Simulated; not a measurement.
A nudged elastic band was laid between two geometries of C₂H₈N₂Si (13 atoms, charge 0, multiplicity 1).

Computed with RKS PBE/def2-mTZVP.

- movable images: 7
- climbing image: yes
- spring: 5.0 eV/Å²
- optimiser: quadratic models (default)
- start path: through a guess of the saddle point
- force threshold: 0.05 eV/Å
- iteration limit: 60
- end points: relaxed

First end point:

```xyz
13
Properties=species:S:1:pos:R:3
N -1.980 0.060 0.478
C -0.772 -0.390 -0.146
N 0.017 0.601 -1.020
C 1.432 0.149 -0.765
Si 0.841 -0.672 0.857
H -1.820 0.843 1.118
H -2.683 0.345 -0.211
H -1.020 -1.250 -0.789
H -0.107 1.530 -0.598
H 2.150 0.978 -0.721
H 1.762 -0.544 -1.554
H 1.315 -2.007 1.381
H 0.886 0.323 1.986
```

Last end point:

```xyz
13
Properties=species:S:1:pos:R:3
N -1.893 -0.125 0.109
C -0.527 -0.485 -0.283
N 0.095 0.697 -0.959
C 1.537 0.247 -0.778
Si 0.972 -0.709 0.788
H -2.033 0.717 0.777
H -2.432 0.124 -0.736
H -2.361 -0.930 0.542
H 0.014 1.546 -0.341
H 2.228 1.095 -0.684
H 1.836 -0.381 -1.626
H 1.480 -2.065 1.218
H 1.106 0.236 1.987
```

(1) Which bonds break or form, and what moves?

(2) What energy profile does the band end with?

(3) What is the geometry of the highest image?

The band took 9 iterations and about 6 core-minutes.

## Answers

(1) Bonds broken: C2–H8. Bonds formed: N1–H8.

(2) The forces met the threshold. The highest image is number 5 of 0 to 8, 3.48 eV above the first end and 0.85 eV above the last; the last end lies 2.63 eV above the first. Neighbouring images differ by up to 1.4 eV, so the band resolves the path poorly. A vibrational analysis at the climbing image gives one clearly imaginary mode, 1493i cm⁻¹: a first-order saddle point. The orbitals stay closed-shell, which can raise the energy where a bond breaks towards radicals; this wasn't checked here.

| image | path coordinate (Å) | energy (eV) | C2–H8 (Å) | N1–H8 (Å) |
| --- | --- | --- | --- | --- |
| 0 | 0.00 | 0.00 | 1.10 | 2.06 |
| 1 | 0.31 | 0.05 | 1.10 | 2.01 |
| 2 | 0.62 | 0.43 | 1.11 | 1.85 |
| 3 | 0.94 | 1.42 | 1.14 | 1.64 |
| 4 | 1.25 | 2.81 | 1.27 | 1.39 |
| 5 | 1.56 | 3.48 | 1.48 | 1.15 |
| 6 | 1.95 | 3.00 | 1.80 | 1.03 |
| 7 | 2.35 | 2.68 | 2.01 | 1.02 |
| 8 | 2.74 | 2.63 | 2.06 | 1.03 |

(3) 
```xyz
13
Properties=species:S:1:pos:R:3
N -1.972 -0.032 0.248
C -0.582 -0.375 -0.235
N 0.108 0.672 -1.046
C 1.528 0.207 -0.784
Si 0.922 -0.654 0.823
H -2.125 0.554 1.111
H -2.553 0.324 -0.516
H -1.832 -1.144 -0.017
H 0.005 1.585 -0.554
H 2.238 1.041 -0.719
H 1.851 -0.476 -1.581
H 1.356 -2.026 1.273
H 1.078 0.287 2.012
```

Run time: 2.9 min on 2 threads of Arm Neoverse V2, on a shared host, peak memory 0.16 GiB.
